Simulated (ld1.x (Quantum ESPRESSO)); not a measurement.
## Po: excitation energies, all-electron against RRKJ

ld1.x (Quantum ESPRESSO) 7.5 input, shortened:

```
&input
   title='Po', zed=84., rel=1, dft='PBESOL', iswitch=3,
   config='[Xe] 4f14 5d10 6s2 6p4'
 /
 &inputp
   pseudotype=2, tm=.false., rho0=0.01, lloc=-2, rcloc=1.80,
   nlcc=.true., new_core_ps=.true., rcore=1.30
 /
3
6S  1  0   2.00   0.00  1.70  1.70  0.0
6P  2  1   4.00   0.00  1.90  1.90  0.0
5D  3  2  10.00   0.00  1.95  1.95  0.0
 &test
   configts(1)='5d10 6s2 6p4'
 /
```

Energies are relative to the spin-unpolarised reference configuration 5d10 6s2 6p4; without spin polarisation the order of configurations can differ from experiment.

```csv
valence configuration,charge,ΔE all-electron (eV),error AE − PS (meV)
5d10 6s2 6p3,+1,9.247,-0.8
5d10 6s2 6p2,+2,26.297,+3.0
5d10 6s2 6p1,+3,51.863,+3.8
5d10 6s2 6p4.3,-0.3,-1.392,+0.7
5d10 6s1 6p5,0,11.492,-3.1
5d10 6s1 6p4,+1,21.438,+7.2
```

(1) What are ΔE and the potential's error for 5d10 6s2 6p3.5?

Levels in the configuration 5d10 6s1 6p4:

```
level  all-electron (eV)  pseudo (eV)
   5d            -43.385      -43.299
   6s            -26.101      -26.070
   6p            -13.764      -13.743
```

Results:

(1) ΔE = 3.702 eV all-electron; the error (AE − PS) is -0.9 meV.

Cost: the run behind this took 1.4 s of wall time on one thread (processor not recorded).
